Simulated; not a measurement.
CHO$_{2}$ (SMILES O=C=[OH+]), charge +1, singlet (typed; the unrestricted solution is spin-contaminated), at a GFN2-xTB geometry, with bond 1-2 at 2.2 times its length.

The input:
Input:
```yaml
crystal:
  periodic: [false, false, false]
  atoms:
    - {symbol: O, position_ang: [2.53810703, -0.31628933, -0.10962320]}
    - {symbol: C, position_ang: [0.10887143, -0.00061822, -0.02177577]}
    - {symbol: O, position_ang: [-1.06740096, 0.07785148, 0.11883730]}
    - {symbol: H, position_ang: [-1.81857638, 0.53373819, -0.32639241]}
basis:
  gaussian:
    orbitals: STO-3G
hamiltonian:
  xc: pbe0
total_charge: 1
scf: {lower_state_search: off}
magnetization: {spin_polarized: true}
```

Estimate the total energy that PBE0/STO-3G returns for this input.

-185.8430 Eh

Give the <S^2> at the level PBE0/STO-3G.

1.123

What number of basis functions does PBE0/STO-3G give?

16
